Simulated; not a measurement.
Results of a calculation; reference values are marked as such.
Exchange energies: the exact (Fock) value of the Kohn-Sham orbitals and density-functional approximations, in hartree. Species: Hg+ [Xe] 4f14 5d10 6s1; C3+ [He] 2s1. Level of theory: non-relativistic Kohn-Sham, exchange-only PBE, spin-polarised, spherical densities, point nucleus (a radial shooting solver on a logarithmic mesh with Libxc functionals). Every spin shell is full or empty, so the densities are truly spherical. Functionals are evaluated on that one density, not self-consistently.

functional,Hg+,C3+
exact,-344.860,-3.94063
LDA,-331.82,-3.4162
PBE,-343.74,-3.8905
PBEsol,-338.73,-3.7207
PW91,-345.08,-3.9030
WC,-342.78,-3.8106
AM05,-332.50,-3.5314
SOGGA,-338.70,-3.7137
B86b,-344.92,-3.9261
G96,-346.52,-3.9366
EV93,-343.16,-4.1142
TPSS,-343.45,-3.9554
revTPSS,-341.81,-3.9503
SCAN,-345.09,-3.9367
MVS,-345.17,-3.9316

Timing: of two timed runs behind this, the shorter needed 0.11 s of wall time and the longer 0.41 s, on one thread (processor not recorded).
